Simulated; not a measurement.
Consider the formal exchange of groups at a Ge–H bond: `C[O][GeH]` + `NC(=O)S` → `C[O][Ge][SH]` + `NC=O`.

Calculated with an electronic-structure code (gas phase, PBE0-D4/def2-TZVP geometries, no zero-point term in ΔE). CBS: MP2 limit from def2 TZ/QZ plus the TZ coupled-cluster correction, frozen cores. This one scheme is used for every species. DFT in def2-TZVPP. B3LYP here is the variant with VWN-RPA as its local correlation; programs differ in this. HSE06 is defined as in plane-wave codes. For Ge outer-core shells are correlated without core-valence functions, which leaves a few kJ/mol of doubt a bond. Scalar relativity is left out up to krypton. Each species was taken in one conformer, which may not be the lowest.

```
             level  ΔE (kJ/mol)  difference from CCSD(T)/CBS
        r2SCAN0-D4       -136.4                          0.3
          BHLYP-D4       -139.0                         -2.3
            B2PLYP       -136.5                          0.2
              PBE0       -134.0                          2.7
             B3LYP       -135.3                          1.4
             HSE06       -134.2                          2.5
         CAM-B3LYP       -131.5                          5.2
           LC-ωPBE       -127.8                          8.9
      MP2/def2-SVP       -132.0                          4.7
     CCSD/def2-SVP       -128.3                          8.4
  CCSD(T)/def2-SVP       -127.9                          8.8
SCS-MP2/def2-TZVPP       -135.0                          1.7
CCSD(T)/def2-TZVPP       -133.5                          3.2
      HF/CBS(def2)       -132.8                          3.9
     MP2/CBS(def2)       -141.9                         -5.2
    CCSD/CBS(def2)       -136.3                          0.4
       CCSD(T)/CBS       -136.7                            0
```

Largest T1 diagnostic among the species: 0.016.

At CCSD(T), def2-SVP lies +8.8 kJ/mol from the extrapolated value and def2-TZVPP +3.1 kJ/mol. Leaving LDA and LC-ωPBE aside and taking each functional with its dispersion term where it has one, the values, not all of them listed here, spread over 11.6 kJ/mol, from BHLYP-D4 to B97M-V. LDA lies +3.5 kJ/mol from PBE without D4.

CCSD(T)/CBS has its own doubt, a few kJ/mol and more with outer-core shells, so smaller differences from it don't rank the levels.

Wall-clock times of runs on species here (6 to 8 atoms): LC-wPBE/def2-TZVPP single point (2 runs), 0.45 to 1.8 s each; CCSD(T)/def2-SVP single point (4 runs), 0.25 to 4 s each; PBE0-D4/def2-TZVPP single point (4 runs), 0.3 to 2.6 s each; B97M-V/def2-TZVPP single point (4 runs), 0.85 to 8 s each; PBE0-D4/def2-TZVP relaxation (4 runs), 1.9 to 29 s each; PBE0-D4/def2-TZVP vibrational analysis (4 runs), 7 to 92 s each. They ran on 2 to 4 threads of various AMD EPYC and Arm Neoverse processors (where recorded). Some hosts were shared with other jobs. The program was a development build.
